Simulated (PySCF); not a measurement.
**Lr⁵⁸⁺: ionisation energy**

Lr⁵⁸⁺ [Kr] 4d9 (2D) → Lr⁵⁹⁺ [Kr] 4d8 (3F), as a difference of total energies. Computed with PySCF 2.14 in an uncontracted even-tempered set (18 s from 8.6 bohr⁻², ratio 2.5; 14 p from 11 bohr⁻², ratio 2.5; 8 d from 11 bohr⁻², ratio 2.5; 4 f from 54 bohr⁻², ratio 2.7; 3 g from 80 bohr⁻², ratio 2.7), with scalar relativity by spin-free X2C-1e. Correlated levels: outer shells: [Ar] 3d10 frozen; virtual orbitals above 40 to 60 times the deepest correlated orbital energy dropped. The calculations carry no spin-orbit coupling.

| method | ionisation energy (eV) |
| --- | --- |
| UHF | 3861.1 |
| LDA | 3862.7 |
| PBE | 3862.4 |
| r2SCAN | 3862.3 |
| SCS-MP2 (outer shells) | 3861.6 |

Problem. Estimate what PBE0 gives.

Solution. 3862.7 eV, closest to LDA among the rows shown.

Problem. Estimate what MP2 (outer shells) gives.

Solution. 3861.7 eV, closest to SCS-MP2 (outer shells) among the rows shown.

Spin-orbit coupling is strong in these open shells (close to jj coupling). The scalar numbers leave it out and a first-order estimate fails, so it can dominate the gap to the real levels.

Breit and QED terms and the two-electron picture change are absent.

For comparison: 3821 ± 6 eV (theoretical estimate listed by NIST; NIST Atomic Spectra Database, ionization energies).
